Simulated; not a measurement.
Reactions of `[CH3][Sn]([CH3])([F])[F]`.

Gas-phase electronic energies from the program, PBE0-D4/def2-TZVP geometries. CBS: MP2 limit from def2 TZ/QZ plus the TZ coupled-cluster correction, frozen cores. This one scheme is used for every species, atoms too. Functionals use def2-TZVPP. No spin–orbit coupling; open shells (•) take unrestricted orbitals. Spin–orbit coupling would lower the free atoms: a little for C, F; strongly for Sn. Elements past krypton have def2 core potentials. Bonds to Br, I, Sn are less sure, by a few kJ/mol each and by 10 to 20 or more in all where they break to atoms, as the def2 sets lack core-valence functions. Scalar relativity is left out up to krypton. One conformer a species, not always the lowest.

| reaction | MP2/CBS(def2) (kcal/mol) | HF/CBS(def2) (kcal/mol) | r2SCAN-D4 (kcal/mol) | CCSD(T)/CBS(def2) (kcal/mol) |
| --- | --- | --- | --- | --- |
| `[CH3][Sn]([CH3])([F])[F]` → `C[CH2][SnH]([F])[F]` | 14.2 | 11.5 | 12.3 | 13.3 |
| `[CH3][Sn]([CH3])([F])[F]` + HBr → `[CH3][Sn]([F])([F])[Br]` + CH₄ | -27.2 | -30.6 | -28.0 | -26.4 |
| `[CH3][Sn]([CH3])([F])[F]` + H₂S → `[CH3][Sn]([F])([F])[SH]` + CH₄ | -17.7 | -18.5 | -19.0 | -17.0 |
| `[CH3][Sn]([CH3])([F])[F]` → `CF` + `[CH3][Sn][F]` | 47.5 | 37.8 | 44.0 | 45.6 |
| `[CH3][Sn]([CH3])([F])[F]` + HI → `[CH3][Sn]([F])([F])[I]` + CH₄ | -30.8 | -31.2 | -29.8 | -28.8 |
| `[CH3][Sn]([CH3])([F])[F]` → 2 C• + 2 F• + 6 H• + Sn• | 971.5 | 700.1 | 951.2 | 957.9 |
| `[CH3][Sn]([CH3])([F])[F]` → `[F][Sn][F]` + `CC` | -1.2 | -7.0 | -3.1 | -1.0 |
| `[CH3][Sn]([CH3])([F])[F]` → F₂ + `[CH3][Sn][CH3]` | 192.7 | 191.9 | 181.0 | 184.9 |
| `[CH3][Sn]([CH3])([F])[F]` + `[SiH3]BO[SiH3]` → `[CH3][Sn]([F])([F])[SiH3]` + `COB[SiH3]` | 36.0 | 35.6 | 30.4 | 33.5 |
| `[CH3][Sn]([CH3])([F])[F]` + HCl → `[CH3][Sn]([F])([F])[Cl]` + CH₄ | -23.1 | -27.6 | -24.8 | -22.7 |

Largest T1 diagnostic: 0.017, for `[F][Sn][F]`.

Wall-clock times of runs on species here (2 to 11 atoms): PBE0-D4/def2-TZVPP single point (20 runs), 0.2 to 5.5 s each on 2 to 4 threads; r2SCAN-D4/def2-TZVPP single point (20 runs), 0.45 to 8.5 s each on 2 to 4 threads; PBE0-D4/def2-TZVP relaxation (20 runs), 0.6 s to 3.1 min each on 2 to 4 threads, plus one NVIDIA H100 GPU for 2 of the runs; PBE0-D4/def2-TZVP vibrational analysis (18 runs), 1.4 s to 5.1 min each on 2 to 4 threads. They ran on various AMD EPYC, Arm Neoverse and Intel Xeon processors (where recorded). Some hosts and some GPUs were shared, and the program was a development build.
